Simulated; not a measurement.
Reactions of `[NH2][Sc]([NH2])[NH2]`.

Isolated molecules relaxed with PBE0-D4/def2-TZVP; ΔE leaves out vibrations. CCSD(T)/CBS adds triple-zeta CCSD(T) − MP2 to the extrapolated MP2 energy (def2 sets, frozen cores). This one scheme is used for every species. Functionals use def2-TZVPP. For Sc outer-core shells are correlated without core-valence functions, which leaves a few kJ/mol of doubt a bond. Scalar relativity is left out up to krypton. One conformer a species, not always the lowest.

```csv
reaction,PBE-D4 (eV),CCSD(T)/CBS(def2) (eV)
`[NH2][Sc]([NH2])[NH2]` + CH₄ → `[CH3][Sc]([NH2])[NH2]` + NH₃,1.27,1.26
`[NH2][Sc]([NH2])[NH2]` + H₂O → `[NH2][Sc]([NH2])[OH]` + NH₃,-0.77,-0.80
`[NH2][Sc]([NH2])[NH2]` + H–F → `[NH2][Sc]([NH2])[F]` + NH₃,-1.45,-1.34
`[NH2][Sc]([NH2])[NH2]` + HCl → `[NH2][Sc]([NH2])[Cl]` + NH₃,-1.35,-1.37
`[NH2][Sc]([NH2])[NH2]` + `CNC` → `C[N](C)[Sc]([NH2])[NH2]` + NH₃,-0.06,-0.05
```

Largest T1 diagnostic: 0.015, for `[NH2][Sc]([NH2])[F]`.

Wall-clock times of runs on species here: PBE0-D4/def2-TZVP vibrational analysis (12 runs), 0.8 s to 4.5 min each. They ran on 2 to 4 threads of various AMD EPYC and Arm Neoverse processors (where recorded), plus one NVIDIA H100 GPU for one of the runs. Some shared hosts and GPUs; development build.
